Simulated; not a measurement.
Reactions of `BB(Cl)OC`.

Gas-phase electronic energies from the program, PBE0-D4/def2-TZVP geometries. CBS: MP2 limit from def2 TZ/QZ plus the TZ coupled-cluster correction, frozen cores. This one scheme is used for every species, atoms too. DFT in def2-TZVPP. No spin–orbit coupling; open shells (•) take unrestricted orbitals. Spin–orbit coupling would lower the free atoms: a little for B, C, Cl, O. For Ga, Ge outer-core shells are correlated without core-valence functions, so the limit isn't a true one: a few kJ/mol of doubt a bond, and 10 to 20 or more in all where bonds break to atoms. Scalar relativity is left out up to krypton. Each species was taken in one conformer, which may not be the lowest. Close contacts that the SMILES don't draw, and that count in the energies: B···O 1.69 Å in `OCBBCl`.

```json
{"reaction": "`BB(Cl)OC` + `CC(O)N[SiH3]` → `BNC(C)O` + `COB([SiH3])Cl`", "ωB97X-V (eV)": "-1.18", "PBE0-D4 (eV)": "-1.26", "HF/CBS(def2) (eV)": "-0.98"}
{"reaction": "`BB(Cl)OC` + H₂ → `BBCl` + CH₃OH", "ωB97X-V (eV)": "1.21", "PBE0-D4 (eV)": "1.21", "HF/CBS(def2) (eV)": "1.02"}
{"reaction": "`BB(Cl)OC` + `CNC` → `BN(C)C` + `COBCl`", "ωB97X-V (eV)": "-1.87", "PBE0-D4 (eV)": "-1.86", "HF/CBS(def2) (eV)": "-1.82"}
{"reaction": "`BB(Cl)OC` → 2 B• + C• + Cl• + 5 H• + O•", "ωB97X-V (eV)": "39.09", "PBE0-D4 (eV)": "39.25", "HF/CBS(def2) (eV)": "29.70"}
{"reaction": "`BB(Cl)OC` + `[NH2][GaH2]` → `B[NH][GaH2]` + `COBCl`", "ωB97X-V (eV)": "-1.59", "PBE0-D4 (eV)": "-1.57", "HF/CBS(def2) (eV)": "-1.67"}
{"reaction": "`BB(Cl)OC` + `[CH3][Al]([CH3])[NH2]` → `B[NH][Al]([CH3])[CH3]` + `COBCl`", "ωB97X-V (eV)": "-1.58", "PBE0-D4 (eV)": "-1.57", "HF/CBS(def2) (eV)": "-1.63"}
{"reaction": "`BB(Cl)OC` + `N[SiH3]` → `BB(Cl)N[SiH3]` + CH₃OH", "ωB97X-V (eV)": "0.12", "PBE0-D4 (eV)": "0.09", "HF/CBS(def2) (eV)": "0.18"}
{"reaction": "`BB(Cl)OC` + `[CH3][GeH]([CH3])[SiH3]` → `COB([SiH3])Cl` + `[BH2][GeH]([CH3])[CH3]`", "ωB97X-V (eV)": "0.29", "PBE0-D4 (eV)": "0.33", "HF/CBS(def2) (eV)": "0.32"}
{"reaction": "`BB(Cl)OC` → `OCBBCl`", "ωB97X-V (eV)": "1.41", "PBE0-D4 (eV)": "1.33", "HF/CBS(def2) (eV)": "1.85"}
{"reaction": "`BB(Cl)OC` → `CO[B]Cl`• + `[BH2]`•", "ωB97X-V (eV)": "4.60", "PBE0-D4 (eV)": "4.43", "HF/CBS(def2) (eV)": "3.37"}
```

(1) Give the CCSD(T)/CBS values in the same order. (Estimate.)

Largest T1 diagnostic: 0.014, for `CO[B]Cl`•.

## Answers

(1) The program gave: -1.20, 1.22, -1.93, 38.81, -1.60, -1.60, 0.09, 0.25, 1.40, 4.52 eV.

Wall times of runs on species here (2 to 14 atoms): PBE0-D4/def2-TZVPP single point (21 runs), 0.05 to 10 s each on 2 to 4 threads, plus one NVIDIA H100 GPU for one of the runs; wB97X-V/def2-TZVPP single point (21 runs), 0.15 to 32 s each on 2 to 4 threads, plus one NVIDIA H100 GPU for one of the runs; PBE0-D4/def2-TZVP relaxation (21 runs), 0.15 s to 1.7 min each on 2 to 4 threads, plus one NVIDIA H100 GPU for one of the runs; CCSD(T)/def2-TZVPP single point (21 runs), 0.1 s to 4.7 min each on 2 to 4 threads, plus one NVIDIA H100 GPU for 2 of the runs; PBE0-D4/def2-TZVP vibrational analysis (12 runs), 0.15 s to 5 min each on 2 to 4 threads. They ran on various AMD EPYC and Arm Neoverse processors (where recorded). Some hosts and some GPUs were shared, so the times are rough. The program was a development build.
